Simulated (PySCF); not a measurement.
Isomers of C5H7FO3, mass 134.038 u with the commonest isotopes. Level of theory: PBE0/def2-SVPD in PySCF (dipole) on a GFN2-xTB geometry, gas phase. One conformer each, none proved a minimum here; rigid rotors.

Question: Order these by dipole moment, smallest first.
A. `[O:1]=[C:2]1[O:3][CH2:4][CH2:5][C@H:6]([CH2:7][F:8])[O:9]1` with C5–C6–C7–F8 -46°, O1–C2–O3–C4 -173°, C2–O3–C4–C5 -41°, O3–C4–C5–C6 56°, C4–C5–C6–C7 84°
B. `[CH3:1][O:2]/[C:3]([F:4])=[CH:5]/[O:6][C:7]([CH3:8])=[O:9]` with C1–O2–C3–F4 0°, C3–C5–O6–C7 180°, C5–O6–C7–C8 180°
C. `[CH2:1]=[CH:2][C@@H:3]1[O:4][CH2:5][O:6][C@@H:7]([F:8])[O:9]1` with C1–C2–C3–O4 -122°, C2–C3–O4–C5 -175°, C3–O4–C5–O6 58°, O4–C5–O6–C7 -53°, C5–O6–C7–F8 -72°

Answer: C (1.35 D), B (2.68 D), A (6.26 D).

Question: Order these by rotational constant C, largest first.
A. `[CH2:1]=[CH:2][C@@H:3]1[O:4][CH2:5][O:6][C@@H:7]([F:8])[O:9]1` with C1–C2–C3–O4 -122°, C2–C3–O4–C5 -175°, C3–O4–C5–O6 58°, O4–C5–O6–C7 -53°, C5–O6–C7–F8 -72°
B. `[O:1]=[C:2]1[O:3][CH2:4][CH2:5][C@H:6]([CH2:7][F:8])[O:9]1` with C5–C6–C7–F8 -46°, O1–C2–O3–C4 -173°, C2–O3–C4–C5 -41°, O3–C4–C5–C6 56°, C4–C5–C6–C7 84°
C. `[CH3:1][O:2]/[C:3]([F:4])=[CH:5]/[O:6][C:7]([CH3:8])=[O:9]` with C1–O2–C3–F4 0°, C3–C5–O6–C7 180°, C5–O6–C7–C8 180°

Answer: B (1164 MHz), A (1040 MHz), C (626.1 MHz).

Question: Order these by radius of gyration √(Σ m r²/M), largest first.
A. `[CH2:1]=[CH:2][C@@H:3]1[O:4][CH2:5][O:6][C@@H:7]([F:8])[O:9]1` with C1–C2–C3–O4 -122°, C2–C3–O4–C5 -175°, C3–O4–C5–O6 58°, O4–C5–O6–C7 -53°, C5–O6–C7–F8 -72°
B. `[CH3:1][O:2]/[C:3]([F:4])=[CH:5]/[O:6][C:7]([CH3:8])=[O:9]` with C1–O2–C3–F4 0°, C3–C5–O6–C7 180°, C5–O6–C7–C8 180°
C. `[O:1]=[C:2]1[O:3][CH2:4][CH2:5][C@H:6]([CH2:7][F:8])[O:9]1` with C5–C6–C7–F8 -46°, O1–C2–O3–C4 -173°, C2–O3–C4–C5 -41°, O3–C4–C5–C6 56°, C4–C5–C6–C7 84°

Answer: B (2.459 Å), A (1.979 Å), C (1.927 Å).

| SMILES | point group | Ia (u·Å²) | Ib (u·Å²) | Ic (u·Å²) | κ | μa (D) | μb (D) | μc (D) |
| --- | --- | --- | --- | --- | --- | --- | --- | --- |
| O=C1OCC[C@H](CF)O1 | C1 | 186.75 | 374.51 | 434.13 | -0.76 | 5.15 | 2.30 | 2.71 |
| C=C[C@@H]1OCO[C@@H](F)O1 | C1 | 158.69 | 405.45 | 486.01 | -0.81 | 1.07 | 0.53 | 0.61 |
| CO/C(F)=C/OC(C)=O | Cs | 99.95 | 713.57 | 807.20 | -0.96 | 1.91 | 1.88 | 0.01 |

Run times: 3 timed runs behind this (TDDFT PBE0/def2-SVPD; inputs of 16 atoms) needed 40 to 84 s of wall time each, on one thread of various Arm Neoverse and Intel Xeon processors. The hosts were shared, so the times are rough.
